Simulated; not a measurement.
Species: Np XLVI. Configuration: [Kr] 4d10 4f2.

Method: scalar-relativistic Kohn-Sham, SCAN, spin-polarised, spherical densities, finite nucleus; open shells are filled with parallel spins first (spin-orbit coupling, left out, can overturn this in heavy ions); meta-GGA in the generalised Kohn-Sham scheme; Fermi nuclear charge, rms radius 5.7436 fm; computed with a radial shooting solver on a logarithmic mesh with Libxc functionals.

Energy parts (eV):
part                       energy
total                  -747418.43
kinetic                 887871.87
electron-nucleus      -1796429.47
Hartree                 172015.38
exchange-correlation    -10876.20

Orbitals (lengths in bohr, moments of r in powers of bohr; r(max) is where P^2 peaks; r(90%) holds 90 % of the orbital's charge):
| orbital | occ. | eigenvalue (eV) | <r^4> | r(90%) | r(max) | <1/r> |
|---|---|---|---|---|---|---|
| 1s up | 1 | -121156.6 | 1.851e-07 | 0.0249 | 0.007970 | 125.0 |
| 1s down | 1 | -121156.6 | 1.851e-07 | 0.0249 | 0.007970 | 125.0 |
| 2s up | 1 | -24412.27 | 0.00002518 | 0.0881 | 0.04748 | 29.50 |
| 2s down | 1 | -24412.01 | 0.00002518 | 0.0881 | 0.04748 | 29.50 |
| 2p up | 3 | -20557.43 | 0.00002317 | 0.0862 | 0.04070 | 24.49 |
| 2p down | 3 | -20557.20 | 0.00002316 | 0.0862 | 0.04070 | 24.49 |
| 3s up | 1 | -7675.062 | 0.0008626 | 0.212 | 0.1341 | 10.94 |
| 3s down | 1 | -7670.675 | 0.0008609 | 0.212 | 0.1341 | 10.94 |
| 3p up | 3 | -6598.609 | 0.001026 | 0.222 | 0.1370 | 9.534 |
| 3p down | 3 | -6593.710 | 0.001024 | 0.222 | 0.1369 | 9.541 |
| 3d up | 5 | -5686.364 | 0.0007847 | 0.209 | 0.1122 | 8.817 |
| 3d down | 5 | -5682.398 | 0.0007823 | 0.209 | 0.1121 | 8.823 |
| 4s up | 1 | -3266.576 | 0.01411 | 0.424 | 0.2908 | 5.054 |
| 4s down | 1 | -3260.233 | 0.01415 | 0.424 | 0.2909 | 5.047 |
| 4p up | 3 | -2886.543 | 0.01803 | 0.452 | 0.3075 | 4.522 |
| 4p down | 3 | -2880.730 | 0.01809 | 0.452 | 0.3076 | 4.515 |
| 4d up | 5 | -2526.035 | 0.01947 | 0.463 | 0.3047 | 4.179 |
| 4d down | 5 | -2519.921 | 0.01956 | 0.463 | 0.3049 | 4.172 |
| 4f up | 2 | -2186.457 | 0.01527 | 0.439 | 0.2528 | 3.914 |

The highest occupied level is 4f up at -2186.5 eV. Summed over all electrons, <r^2> = 2.673 bohr^2, which gives a Langevin (diamagnetic) susceptibility term of -2.12 x 10^-6 cm^3/mol. For comparison, the ionisation energy in NIST's Atomic Spectra Database is 2230 eV (theoretical). In exact Kohn-Sham theory the highest level is minus the ionisation energy; the functional's error, spin-orbit coupling or QED terms that a run lacks, the filling of open shells and the uncertainty of a tabulated value can all part the two. The spin density at the nucleus is -52.7 e/bohr^3 (1s 0.0, 2s -17.3, 3s -153.3, 4s 118.0). The density falls to 0.001 e/bohr^3 at r = 0.92 bohr.

Empty levels of this run are not shown, since the potential may be unsettled where no density lies.

Timing: the run behind this took 0.21 s of wall time on one thread (processor not recorded).
